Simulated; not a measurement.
Reactions of C2H5BClF (`CCB(F)Cl`).

Program: an electronic-structure code. Geometries: PBE0-D4/def2-TZVP. ΔE: electronic, gas phase. CCSD(T)/CBS is the MP2 limit (def2-TZVPP, def2-QZVPP) plus CCSD(T) − MP2 in def2-TZVPP, frozen cores. This one scheme is used for every species. Functionals use def2-TZVPP. For Br outer-core shells are correlated without core-valence functions, which leaves a few kJ/mol of doubt a bond. Scalar relativity is left out up to krypton. One conformer a species, not always the lowest.

```json
{"reaction": "`CCB(F)Cl` + HCl → `CCB(Cl)Cl` + H–F", "CCSD(T)/CBS(def2) (eV)": "0.53"}
{"reaction": "`CCB(F)Cl` + HCl → `FB(Cl)CCl` + CH₄", "CCSD(T)/CBS(def2) (eV)": "0.28"}
{"reaction": "`CCB(F)Cl` + `C=CCF` → `FB(F)Cl` + `C=CCCC`", "CCSD(T)/CBS(def2) (eV)": "?"}
{"reaction": "`CCB(F)Cl` + H–F → `CCB(F)F` + HCl", "CCSD(T)/CBS(def2) (eV)": "?"}
{"reaction": "`CCB(F)Cl` + `CC(C)N` → `CC(C)NB(F)Cl` + `CC`", "CCSD(T)/CBS(def2) (eV)": "?"}
{"reaction": "`CCB(F)Cl` + `N=C=O` → `O=C=NB(F)Cl` + `CC`", "CCSD(T)/CBS(def2) (eV)": "-0.92"}
{"reaction": "`CCB(F)Cl` + CH₃OH → `COB(F)Cl` + `CC`", "CCSD(T)/CBS(def2) (eV)": "-1.34"}
{"reaction": "`CCB(F)Cl` + `C=C[SiH2][SiH2]S` → `CCB(S)Cl` + `C=C[SiH2][SiH2]F`", "CCSD(T)/CBS(def2) (eV)": "0.04"}
{"reaction": "`CCB(F)Cl` + `C[SiH](Cl)CCl` → `CCB(Cl)Cl` + `C[SiH](Cl)CF`", "CCSD(T)/CBS(def2) (eV)": "1.03"}
{"reaction": "`CCB(F)Cl` + HBr → `CCB(Cl)Br` + H–F", "CCSD(T)/CBS(def2) (eV)": "0.60"}
```

(1) Fill in the missing values. (An estimate is asked.)

Largest T1 diagnostic: 0.018, for `N=C=O`.

## Answers

(1) The calculation gave: `CCB(F)Cl` + `C=CCF` → `FB(F)Cl` + `C=CCCC`: -1.83 eV; `CCB(F)Cl` + H–F → `CCB(F)F` + HCl: -0.62 eV; `CCB(F)Cl` + `CC(C)N` → `CC(C)NB(F)Cl` + `CC`: -1.24 eV.

Wall-clock times of runs on species here (2 to 15 atoms): PBE0-D4/def2-TZVPP single point (24 runs), 0.15 to 15 s each on 2 to 4 threads, plus one NVIDIA H100 GPU for one of the runs; PBE0-D4/def2-TZVP vibrational analysis (19 runs), 1.2 s to 3.4 min each on 2 to 4 threads. They ran on various AMD EPYC, Arm Neoverse and Intel Xeon processors (where recorded). Some hosts and some GPUs were shared, and the program was a development build.
